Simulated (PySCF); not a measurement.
H₅AlFN, singlet, at a GFN2-xTB geometry (such geometries of metal compounds can be far from the true shape); PBE/6-31+G*, polarisability run with PySCF.

Here is a job for PySCF.
```python
from pyscf import gto, scf, dft
from pyscf.prop import polarizability

mol = gto.Mole()
mol.atom = '''
    Al   -0.41299820   -0.16821948    0.55813365
    H     0.30196733   -0.97220540    1.66609564
    H    -1.87920956   -0.49200531    0.19683620
    F     0.07964053    1.40255948    0.34017077
    N     0.56884933   -0.87064551   -1.12903482
    H     0.21589509   -0.35850343   -1.93553841
    H     0.47240659   -1.86470720   -1.31075211
    H     1.55920714   -0.65424220   -1.03067190
'''
mol.basis = '6-31+g*'
mol.verbose = 4
mol.build()

mf = dft.RKS(mol)
mf.xc = 'pbe'
mf.kernel()
alpha = mf.Polarizability().polarizability()[2, 2]
print('alpha_zz =', alpha)
```

Problem. Predict the main parts of the log of this PySCF run.

Solution. 
```
site-packages/pyscf/prop/efg/rhf.py:45: UserWarning: Module EFG is under testing
  warnings.warn('Module EFG is under testing')
site-packages/pyscf/prop/efg/dhf.py:30: UserWarning: Module EFG is under testing
  warnings.warn('Module EFG is under testing')
site-packages/pyscf/prop/zfs/uhf.py:40: UserWarning: Module ZFS is under testing
  warnings.warn('Module ZFS is under testing')
site-packages/pyscf/prop/gtensor/uhf.py:43: UserWarning: Module g-tensor is under testing
  warnings.warn('Module g-tensor is under testing')
site-packages/pyscf/prop/gtensor/uks.py:41: UserWarning: Module g-tensor is under testing
  warnings.warn('Module g-tensor is under testing')
site-packages/pyscf/prop/hfc/uks.py:35: UserWarning: Module HFC is under testing
  warnings.warn('Module HFC is under testing')
site-packages/pyscf/prop/magnetizability/rhf.py:39: UserWarning: Module magnetizability is under testing
  warnings.warn('Module magnetizability is under testing')
site-packages/pyscf/prop/magnetizability/uhf.py:37: UserWarning: Module magnetizability is under testing
  warnings.warn('Module magnetizability is under testing')
site-packages/pyscf/prop/magnetizability/rks.py:37: UserWarning: Module magnetizability is under testing
  warnings.warn('Module magnetizability is under testing')
site-packages/pyscf/prop/magnetizability/uks.py:39: UserWarning: Module magnetizability is under testing
  warnings.warn('Module magnetizability is under testing')
site-packages/pyscf/prop/polarizability/uhf.py:34: UserWarning: Module polarizability is under testing
  warnings.warn('Module polarizability is under testing')
site-packages/pyscf/prop/polarizability/rks.py:29: UserWarning: Module polarizability is under testing
  warnings.warn('Module polarizability is under testing')
site-packages/pyscf/prop/polarizability/uks.py:29: UserWarning: Module polarizability is under testing
  warnings.warn('Module polarizability is under testing')
PySCF version 2.14.0

[INPUT] verbose = 4
[INPUT] num. atoms = 8
[INPUT] num. electrons = 34
[INPUT] charge = 0
[INPUT] spin (= nelec alpha-beta = 2S) = 0
[INPUT] symmetry False subgroup None
[INPUT] Mole.unit = angstrom
[INPUT] Symbol           X                Y                Z      unit          X                Y                Z       unit  Magmom
[INPUT]  1 Al    -0.412998200000  -0.168219480000   0.558133650000 AA   -0.780453487938  -0.317888746017   1.054719739404 Bohr   0.0
[INPUT]  2 H      0.301967330000  -0.972205400000   1.666095640000 AA    0.570635552266  -1.837201942823   3.148464456932 Bohr   0.0
[INPUT]  3 H     -1.879209560000  -0.492005310000   0.196836200000 AA   -3.551191399064  -0.929755287732   0.371966509400 Bohr   0.0
[INPUT]  4 F      0.079640530000   1.402559480000   0.340170770000 AA    0.150498790115   2.650453290612   0.642829590882 Bohr   0.0
[INPUT]  5 N      0.568849330000  -0.870645510000  -1.129034820000 AA    1.074969439842  -1.645281565482  -2.133566594898 Bohr   0.0
[INPUT]  6 H      0.215895090000  -0.358503430000  -1.935538410000 AA    0.407982591738  -0.677473297417  -3.657637498476 Bohr   0.0
[INPUT]  7 H      0.472406590000  -1.864707200000  -1.310752110000 AA    0.892719074540  -3.523785910505  -2.476962505096 Bohr   0.0
[INPUT]  8 H      1.559207140000  -0.654242200000  -1.030671900000 AA    2.946474466066  -1.236338577133  -1.947687615285 Bohr   0.0

nuclear repulsion = 113.226828652604
number of shells = 36
number of NR pGTOs = 137
number of NR cGTOs = 68
basis = 6-31+g*
ecp = {}

******** <class 'pyscf.dft.rks.RKS'> ********
method = RKS
initial guess = minao
damping factor = 0
level_shift factor = 0
DIIS = <class 'pyscf.scf.diis.CDIIS'>
diis_start_cycle = 1
diis_space = 8
diis_damp = 0
SCF conv_tol = 1e-09
SCF conv_tol_grad = None
SCF max_cycles = 50
direct_scf = True
direct_scf_tol = 1e-13
XC library pyscf.dft.libxc version 7.1.2
    S. Lehtola, C. Steigemann, M. J. T. Oliveira, and M. A. L. Marques,  SoftwareX 7, 1–5 (2018)
XC functionals = pbe
    J. P. Perdew, K. Burke, and M. Ernzerhof,  Phys. Rev. Lett. 77, 3865 (1996)
    J. P. Perdew, K. Burke, and M. Ernzerhof,  Phys. Rev. Lett. 78, 1396 (1997)
    J. P. Perdew, K. Burke, and M. Ernzerhof,  Phys. Rev. Lett. 77, 3865 (1996)
    J. P. Perdew, K. Burke, and M. Ernzerhof,  Phys. Rev. Lett. 78, 1396 (1997)
radial grids:
    Treutler-Ahlrichs [JCP 102, 346 (1995); DOI:10.1063/1.469408] (M4) radial grids

becke partition: Becke, JCP 88, 2547 (1988); DOI:10.1063/1.454033
pruning grids: <function nwchem_prune>
grids dens level: 3
symmetrized grids: False
atomic radii adjust function: <function treutler_atomic_radii_adjust>
small_rho_cutoff = 0
Set gradient conv threshold to 3.16228e-05
Initial guess from minao.
tot grids = 96384
init E= -399.686580989809
  HOMO = -0.317758716190057  LUMO = -0.0531885200757536  gap/eV = 7.19932
cycle= 1 E= -399.709598650679  delta_E= -0.023  |g|= 0.665  |ddm|= 2.22
  HOMO = -0.122541383534664  LUMO = -0.0393499612410055  gap/eV = 2.26375
cycle= 2 E= -399.356831711469  delta_E= 0.353  |g|= 1.59  |ddm|= 1.65
  HOMO = -0.210709864157895  LUMO = -0.049416851753918  gap/eV = 4.38901
cycle= 3 E= -399.792261180339  delta_E= -0.435  |g|= 0.146  |ddm|= 1.21
  HOMO = -0.229735615604295  LUMO = -0.0520978279790234  gap/eV = 4.83377
cycle= 4 E= -399.796138695177  delta_E= -0.00388  |g|= 0.0793  |ddm|= 0.192
  HOMO = -0.233594433443477  LUMO = -0.0489957457826931  gap/eV = 5.02319
cycle= 5 E= -399.79738951465  delta_E= -0.00125  |g|= 0.0133  |ddm|= 0.0643
  HOMO = -0.230506195520865  LUMO = -0.0494553785113365  gap/eV = 4.92664
cycle= 6 E= -399.797444663047  delta_E= -5.51e-05  |g|= 0.00181  |ddm|= 0.0206
  HOMO = -0.230586138863908  LUMO = -0.0494934104662557  gap/eV = 4.92778
cycle= 7 E= -399.797445245658  delta_E= -5.83e-07  |g|= 0.000387  |ddm|= 0.0014
  HOMO = -0.230588813927457  LUMO = -0.0494895265529292  gap/eV = 4.92796
cycle= 8 E= -399.797445279109  delta_E= -3.35e-08  |g|= 1.63e-05  |ddm|= 0.000405
  HOMO = -0.230587696476323  LUMO = -0.0494890158270156  gap/eV = 4.92795
cycle= 9 E= -399.797445279191  delta_E= -8.15e-11  |g|= 2.98e-06  |ddm|= 3.27e-05
  HOMO = -0.230587581025155  LUMO = -0.0494893836760766  gap/eV = 4.92793
Extra cycle  E= -399.797445279191  delta_E=    0  |g|= 2.83e-06  |ddm|= 8.23e-06
converged SCF energy = -399.797445279191
Isotropic polarizability 36.1654275878
Polarizability anisotropy 3.54847504971
alpha_zz = 37.81940687464093
```
